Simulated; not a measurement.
A set of 12 reactions (isomerisation), with CCSD(T)/CBS values in kJ/mol:

```json
{"reaction": "`C[SiH](O)CF` → `COC[SiH2]F`", "ΔE": "53.9"}
{"reaction": "`FC1=C([SiH3])N1` → `C[SiH]1N=C1F`", "ΔE": "-262.4"}
{"reaction": "`OC1=NC[SiH2]1` → `OC1N=C1[SiH3]`", "ΔE": "105.8"}
{"reaction": "`NCC1CC1` → `C=CN(C)C`", "ΔE": "3.0"}
{"reaction": "`[NH2][Al]1[CH2][CH2]1` → `C[CH]1[NH][AlH]1`", "ΔE": "70.6"}
{"reaction": "`N=C([SiH3])S` → `SC1N[SiH2]1`", "ΔE": "26.5"}
{"reaction": "`O=C[SiH](F)[SiH3]` → `F[C@H]1O[Si@H]1[SiH3]`", "ΔE": "156.8"}
{"reaction": "`C=C1SC1C` → `CC1C=CS1`", "ΔE": "-13.4"}
{"reaction": "`COCC=S` → `C=C(S)OC`", "ΔE": "-23.3"}
{"reaction": "`C=C=C(C)OC` → `CC1C=COC1`", "ΔE": "-145.7"}
{"reaction": "`CC(Cl)C=N` → `C/N=C(/C)Cl`", "ΔE": "-8.0"}
{"reaction": "`BN[SiH2]C` → `B[SiH2]CN`", "ΔE": "312.5"}
```

Isolated molecules relaxed with PBE0-D4/def2-TZVP; ΔE leaves out vibrations. CCSD(T)/CBS is the MP2 limit (def2-TZVPP, def2-QZVPP) plus CCSD(T) − MP2 in def2-TZVPP, frozen cores. This one scheme is used for every species. Functionals use def2-TZVPP. B3LYP here is the variant with VWN-RPA as its local correlation; programs differ in this. Each species was taken in one conformer, which may not be the lowest.

Problem. Give the mean, mean absolute and largest difference (level minus CCSD(T)/CBS, kJ/mol) for: PBE-D4, r2SCAN-D4, PBE0-D4, B3LYP-D4, ωB97M-V, PBE, r2SCAN, PBE0, B3LYP, CCSD/def2-TZVPP, CCSD(T)/def2-TZVPP, HF/CBS(def2), MP2/CBS(def2), CCSD/CBS(def2). (Best estimate.)

Solution. The calculation gave: 
```
             level  mean  mean absolute  largest
            PBE-D4  -3.3           10.2    -23.3
         r2SCAN-D4  -1.5            6.7    -17.3
           PBE0-D4  -3.4            7.1    -19.4
          B3LYP-D4   0.9            8.3     21.8
           ωB97M-V  -0.8            3.8     -8.4
               PBE  -2.8           10.2    -23.4
            r2SCAN  -1.5            6.7    -17.4
              PBE0  -3.1            6.8    -19.6
             B3LYP   1.8            8.7     27.5
   CCSD/def2-TZVPP   0.8            2.6     -4.4
CCSD(T)/def2-TZVPP   0.5            1.7      6.0
      HF/CBS(def2)   3.7           10.2     33.5
     MP2/CBS(def2)  -0.7            5.6     13.2
    CCSD/CBS(def2)   0.3            1.8      4.4
```

The largest T1 diagnostic in the set is 0.016, for `F[C@H]1O[Si@H]1[SiH3]` (customary mark 0.02).

CCSD(T)/CBS is a level of theory with its own doubt, and the functionals carry their triple-zeta basis error, so these figures describe this set and don't rank the functionals.

Wall times of runs on species here (9 to 14 atoms): PBE-D4/def2-TZVPP single point (24 runs), 1.6 to 4.6 s each on 2 to 4 threads; r2SCAN-D4/def2-TZVPP single point (24 runs), 2.4 to 8 s each on 2 to 4 threads; B97M-V/def2-TZVPP single point (14 runs), 5.5 to 14 s each on 2 to 4 threads; CCSD(T)/def2-QZVPP single point, 17 s on one NVIDIA H100 GPU, with 2 threads; PBE0-D4/def2-TZVP relaxation (24 runs), 17 s to 1.7 min each on 2 to 4 threads; PBE0-D4/def2-TZVP vibrational analysis (14 runs), 91 s to 3.8 min each on 2 to 4 threads. They ran on various AMD EPYC, Arm Neoverse and Intel Xeon processors (where recorded). Some hosts and some GPUs were shared, and the program was a development build.
